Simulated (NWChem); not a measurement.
**Atomisation of CH3NO2Si**

SMILES: O[Si@H]1N=CO1
```xyz
8

O      1.9015    -0.0154     0.1834
Si     0.3142     0.3074     0.4421
N     -0.7432     0.8380    -0.8904
C     -1.3624    -0.2631    -0.6524
O     -0.7944    -1.0544     0.3166
H      2.1717    -0.3877    -0.6657
H      0.2376     0.9951     1.7410
H     -2.2877    -0.6394    -1.1175
```
Charge 0, spin multiplicity 1.

Everything below was run with NWChem. Structure: optimised with B3LYP/def2-SVP, a minimum by its harmonic frequencies. It is one conformer; others weren't searched.

Basis set: def2-TZVP. The atomisation energy is electronic alone: no zero-point, thermal, spin-orbit or counterpoise terms. No value is extrapolated to the basis-set limit. Free atoms are single determinants with multiplicities O 3, Si 3, N 4, C 3, H 2.

B3LYP has NWChem's definition, with VWN1-RPA local correlation. The structure started from a generated list of species. No SCF solution was tested for a lower state.

Problem. Order these methods by the atomisation energy they give, lowest first: PBE0, M06-2X, BP86, B3LYP, r2SCAN, PBE.

Solution. B3LYP (784.7 kcal/mol), PBE0 (788.6 kcal/mol), r2SCAN (794.5 kcal/mol), M06-2X (798.8 kcal/mol), PBE (816.9 kcal/mol), BP86 (820.4 kcal/mol)
